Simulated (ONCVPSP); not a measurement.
## Pseudopotential generation for oxygen (O): ONCV, PBE, scalar-relativistic.

Input for ONCVPSP 4.0.1:

```
# ATOM AND REFERENCE CONFIGURATION
# atsym  z   nc   nv     iexc    psfile
  O 8.00    0    3        4      upf
#
#   n    l    f
    1    0    2.00
    2    0    1.75
    2    1    4.25
#
# PSEUDOPOTENTIAL AND OPTIMIZATION
# lmax
    1
#
#   l,   rc,      ep,       ncon, nbas, qcut
    0    0.40    0.00    4    7   38.50
    1    1.10    0.00    3    7   10.40
#
# LOCAL POTENTIAL
# lloc, lpopt,  rc(5),   dvloc0
    4    5    0.30    1.00
#
# VANDERBILT-KLEINMAN-BYLANDER PROJECTORs
# l, nproj, debl
    0    2    2.40
    1    2    1.10
#
# MODEL CORE CHARGE
# icmod, fcfact, rcfact
    0    0.00    0.00
#
# LOG DERIVATIVE ANALYSIS
# epsh1, epsh2, depsh
  -12.00    5.00    0.04
#
# OUTPUT GRID
# rlmax, drl
    6.00    0.01
#
# TEST CONFIGURATIONS
# ncnf
    4
# nvcnf
#   n    l    f
    3
    1    0    2.00
    2    0    2.00
    2    1    4.00
#
    3
    1    0    2.00
    2    0    2.00
    2    1    3.00
#
    3
    1    0    2.00
    2    0    2.00
    2    1    2.00
#
    3
    1    0    2.00
    2    0    2.00
    2    1    3.50
#
```

Command:

```bash
oncvpsp.x < O.dat > O.out
```

Resulting log (shortened: citation, most of the input echo, consistency checks and plot data are left out):

```
ONCVPSP  (Optimized Norm-Conservinng Vanderbilt PSeudopotential)
scalar-relativistic version 4.0.1

#   n    l    f        energy (Ha)
    1    0    2.00    -1.8921554E+01
    2    0    1.75    -8.8490067E-01
    2    1    4.25    -3.3583998E-01

Reference configufation results
  iterations    20
  all-electron total energy (Ha)   -7.48646059D+01

Begin loop to  construct optimized pseudo wave functions
and semi-local pseudopoentials for all angular momenta

Calculating optimized projector #   1

 for l=   0

    Fraction of norm inside rc  0.936055
    Optimizing pswf for qcut=  38.49 a_B^-1,  ecut= 740.85 Ha
    Residual kinetic energy error=  3.12D-08 Ha

    Energy error per electron        Cutoff
         Ha          eV             Ha
         0.01000     0.27211      397.28
         0.00100     0.02721      485.83
         0.00010     0.00272      560.07
         0.00001     0.00027      619.79

Calculating optimized projector #   2

 for l=   0

    Fraction of norm inside rc  0.031675
    Optimizing pswf for qcut=  38.49 a_B^-1,  ecut= 740.85 Ha
    Residual kinetic energy error=  2.39D-08 Ha

    Energy error per electron        Cutoff
         Ha          eV             Ha
         0.01000     0.27211      298.40
         0.00100     0.02721      413.20
         0.00010     0.00272      511.33
         0.00001     0.00027      592.78

   Wellstate for l =  1  n =  3
     eigenvalue =   0.7642
     asymptotic potential =   1.2642
     half-point radius =  3.2736

Calculating optimized projector #   1

 for l=   1

    Fraction of norm inside rc  0.499271
    Optimizing pswf for qcut=  10.40 a_B^-1,  ecut=  54.08 Ha
    Residual kinetic energy error=  1.39D-05 Ha

    Energy error per electron        Cutoff
         Ha          eV             Ha
         0.01000     0.27211       30.84
         0.00100     0.02721       40.44
         0.00010     0.00272       47.73
         0.00001     0.00027       61.06

Calculating optimized projector #   2

 for l=   1

    Fraction of norm inside rc  0.132648
    Optimizing pswf for qcut=  10.40 a_B^-1,  ecut=  54.08 Ha
    Residual kinetic energy error=  1.12D-05 Ha

    Energy error per electron        Cutoff
         Ha          eV             Ha
         0.01000     0.27211       28.37
         0.00100     0.02721       39.19
         0.00010     0.00272       47.42
         0.00001     0.00027       54.66

Construct Vanderbilt / Kleinmman-Bylander projectors

B matrix Hermiticity error, ll=   0
   1   2    3.7322E-03

  Orthonormal projector coefficients -5.2765E+01 -1.2854E+01

B matrix Hermiticity error, ll=   1
   1   2    5.6831E-05

  Orthonormal projector coefficients -1.7894E+01 -2.7388E+00

Pseudoatom total energy  -74.166147

Diagnostic tests using Vanderbilt-Kleinman-Bylander pseudopotentials
  1 or more projectors used as specified by nproj input data

   l    rcore       rmatch      e in        delta e   norm test  slope test

   0   0.4015457   0.4137375 -18.9215538  -0.0001146   1.0005036   1.0004387
   0   0.4015457   0.4137375  -0.8849007   0.0001109   1.0001633   1.0001563

   1   1.1035545   1.1370608  -0.3358400  -0.0000349   1.0000257   0.9999386
   1   1.1035545   1.1370608   0.7641600  -0.0000261   1.0001124   1.0001124

 Testing for bound ghosts
   n   l    E NL Schr. Eq   E Basis Diag.   E Cutoff

   1   0      -18.921668      -18.921174   1172.19
   2   0       -0.884790        1.392888   1172.19

   2   1       -0.335875       -0.310200    181.76

 Testing for highly-localized positive-energy ghosts
       l    <radius>/rc     E Basis Diag.   E Cutoff

Test configuration 0

   n   l     f        eae           eps        diff
   1   0  2.0000  -18.92155380  -18.92166838   -1.15D-04
   2   0  1.7500   -0.88490067   -0.88478974    1.11D-04
   2   1  4.2500   -0.33583998   -0.33587486   -3.49D-05

    Total energies and differences
      AE_ref= -7.48646059D+01  AE_tst= -7.48646059D+01  dif=  0.00D+00
      PS_ref= -7.41661467D+01  PS_tst= -7.41661467D+01  dif=  0.00D+00
      PSP excitation error=  0.00D+00

Test configuration 1

   n   l     f        eae           eps        diff
   1   0  2.0000  -18.91476935  -18.91097397    3.80D-03
   2   0  2.0000   -0.88057190   -0.88038995    1.82D-04
   2   1  4.0000   -0.33186936   -0.33182027    4.91D-05

    Total energies and differences
      AE_ref= -7.48646059D+01  AE_tst= -7.50018258D+01  dif= -1.37D-01
      PS_ref= -7.41661467D+01  PS_tst= -7.43033324D+01  dif= -1.37D-01
      PSP excitation error= -3.42D-05

Test configuration 2

   n   l     f        eae           eps        diff
   1   0  2.0000  -19.60819054  -19.59689575    1.13D-02
   2   0  2.0000   -1.45761465   -1.45726515    3.49D-04
   2   1  3.0000   -0.89851879   -0.89746187    1.06D-03

    Total energies and differences
      AE_ref= -7.48646059D+01  AE_tst= -7.43980121D+01  dif=  4.67D-01
      PS_ref= -7.41661467D+01  PS_tst= -7.36999032D+01  dif=  4.66D-01
      PSP excitation error=  3.50D-04

Test configuration 3

   n   l     f        eae           eps        diff
   1   0  2.0000  -20.49678569  -20.46904316    2.77D-02
   2   0  2.0000   -2.14418580   -2.14248197    1.70D-03
   2   1  2.0000   -1.58911092   -1.58426421    4.85D-03

    Total energies and differences
      AE_ref= -7.48646059D+01  AE_tst= -7.31637494D+01  dif=  1.70D+00
      PS_ref= -7.41661467D+01  PS_tst= -7.24682129D+01  dif=  1.70D+00
      PSP excitation error=  2.92D-03

Test configuration 4

   n   l     f        eae           eps        diff
   1   0  2.0000  -19.23557616  -19.22892810    6.65D-03
   2   0  2.0000   -1.15363347   -1.15343801    1.95D-04
   2   1  3.5000   -0.59818768   -0.59784345    3.44D-04

    Total energies and differences
      AE_ref= -7.48646059D+01  AE_tst= -7.47708363D+01  dif=  9.38D-02
      PS_ref= -7.41661467D+01  PS_tst= -7.40724159D+01  dif=  9.37D-02
      PSP excitation error=  3.88D-05
```

The run took about 2.5 s on one core of a shared server CPU.
